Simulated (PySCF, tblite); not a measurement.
One entry of a table of gas-phase calculations, keyed by method. Lists by class give the value and the number of equivalent atoms.

```json
{
 "formula": "C8H11OP",
 "smiles": "C#CC[P@]1(=O)C=C(C)CC1",
 "inchi": "InChI=1S/C8H11OP/c1-3-5-10(9)6-4-8(2)7-10/h1,7H,4-6H2,2H3/t10-/m1/s1",
 "charge": 0,
 "multiplicity": 1,
 "geometry_level": "GFN2-xTB",
 "atoms_angstrom": [
  ["C", 1.542, 1.78, 1.637],
  ["C", 1.96, 0.924, 0.911],
  ["C", 2.434, -0.11, 0.033],
  ["P", 1.067, -1.098, -0.733],
  ["O", 1.589, -2.152, -1.611],
  ["C", -0.138, 0.072, -1.396],
  ["C", -1.175, 0.227, -0.578],
  ["C", -2.35, 1.11, -0.826],
  ["C", -1.135, -0.537, 0.721],
  ["C", -0.06, -1.62, 0.631],
  ["H", 1.19, 2.534, 2.274],
  ["H", 3.07, -0.826, 0.566],
  ["H", 3.014, 0.313, -0.795],
  ["H", -0.026, 0.554, -2.352],
  ["H", -2.241, 1.652, -1.762],
  ["H", -3.263, 0.516, -0.867],
  ["H", -2.456, 1.825, -0.012],
  ["H", -0.896, 0.167, 1.523],
  ["H", -2.116, -0.964, 0.941],
  ["H", 0.467, -1.771, 1.573],
  ["H", -0.486, -2.577, 0.319]
 ],
 "electronic_structure_code": "PySCF",
 "results": {
  "GFN2-xTB geometry": {
   "point_group": "C1",
   "rotational_constants_GHz": [1.392, 1.123, 0.804]
  },
  "PBE0/pcSseg-1 ground state and GIAO shieldings, non-relativistic": {
   "dipole_D": 4.58,
   "homo_eV": -7.33,
   "lumo_eV": -0.38,
   "shift_vs_computed_TMS_C_by_class_ppm": [
    [169.7, 1],
    [128.4, 1],
    [81.9, 1],
    [75.7, 1],
    [39.4, 1],
    [33.4, 1],
    [26.2, 1],
    [23.8, 1]
   ],
   "shift_vs_computed_TMS_H_by_class_ppm": [
    [6.0, 1],
    [2.94, 1],
    [2.91, 1],
    [2.42, 1],
    [2.37, 1],
    [2.12, 1],
    [2.05, 1],
    [2.03, 3],
    [1.16, 1]
   ],
   "shielding_other_nuclei_by_class_ppm": [
    ["O", 197.7, 1],
    ["P", 273.9, 1]
   ],
   "charges_hirshfeld_e_by_atom": [-0.12, -0.04, -0.1, 0.43, -0.41, -0.12, 0.04, -0.11, -0.07, -0.11, 0.09, 0.07, 0.07, 0.05, 0.05, 0.05, 0.05, 0.04, 0.04, 0.05, 0.05]
  },
  "GFN2-xTB harmonic vibrations, gas phase": {
   "strongest_ir_bands_cm-1_km_per_mol_modes": [
    [754.9, 45.4, 1],
    [776.5, 52.7, 1],
    [792.1, 53.6, 1],
    [849.5, 99.3, 1],
    [1275.9, 324.2, 1],
    [1683.4, 75.2, 1]
   ],
   "zpe_kcal_per_mol": 103.3
  }
 }
}
```

With B = h/(8π²I), that is 505.379 GHz u Å² over I, the principal moments of inertia are 363.0, 450.0 and 628.9 u Å² (most abundant isotopes). The dipole matches unit charges of opposite sign 0.95 Å apart (1 e·Å = 4.8032 D).

 NMR classes are plain means over equivalent atoms (diastereotopic ones count apart unless rotation or inversion swaps them), as if these changed places fast; in this geometry the members of some classes differ.

One conformer stands for the species.

Wall time with 21 atoms in the input: PBE0/pcSseg-1 NMR shielding in PySCF, 48 s, on one thread of Arm Neoverse V2. The hosts were shared with other jobs.
